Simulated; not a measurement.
Exchange energies: the exact (Fock) value of the Kohn-Sham orbitals and density-functional approximations, as 100 (|E| - |E exact|)/|E exact|, negative where the magnitude is too small. Species: Ar [Ar]; Hg+ [Xe] 4f14 5d10 6s1; K [Ar] 4s1; Ne [Ne]; Fr [Rn] 7s1. Method: non-relativistic Kohn-Sham, r2SCAN, spin-polarised, spherical densities, point nucleus; meta-GGA in the generalised Kohn-Sham scheme; computed with a radial shooting solver on a logarithmic mesh with Libxc functionals. Every spin shell is full or empty, so the densities are truly spherical. Functionals are evaluated on that one density, not self-consistently.

\begin{tabular}{lrrrrr}
functional & Ar & Hg+ & K & Ne & Fr \\ \hline
exact (hartree) & -30.1723 & -345.013 & -32.6688 & -12.0746 & -394.372 \\
LDA & -7.64 & -3.80 & -7.52 & -8.77 & -3.72 \\
B88 & -0.06 & +0.07 & -0.04 & +0.37 & +0.01 \\
PBE & -0.58 & -0.34 & -0.56 & -0.21 & -0.39 \\
PBEsol & -3.41 & -1.79 & -3.35 & -3.54 & -1.79 \\
PW86 & +0.39 & -0.38 & +0.39 & +1.07 & -0.46 \\
OPTX & +0.06 & +1.90 & +0.10 & +0.25 & +1.93 \\
AM05 & -6.75 & -3.60 & -6.66 & -7.41 & -3.54 \\
B86b & +0.03 & +0.01 & +0.04 & +0.48 & -0.06 \\
TPSS & +0.15 & -0.42 & +0.14 & +0.71 & -0.49 \\
MS2 & +0.02 & -0.66 & +0.01 & +0.59 & -0.71 \\
MVS & -0.16 & +0.09 & -0.18 & +0.18 & +0.04 \\
\end{tabular}

Time and hardware: 5 timed runs behind this took 0.16 to 0.46 s of wall time each (median 0.25 s), on one thread (processor not recorded).
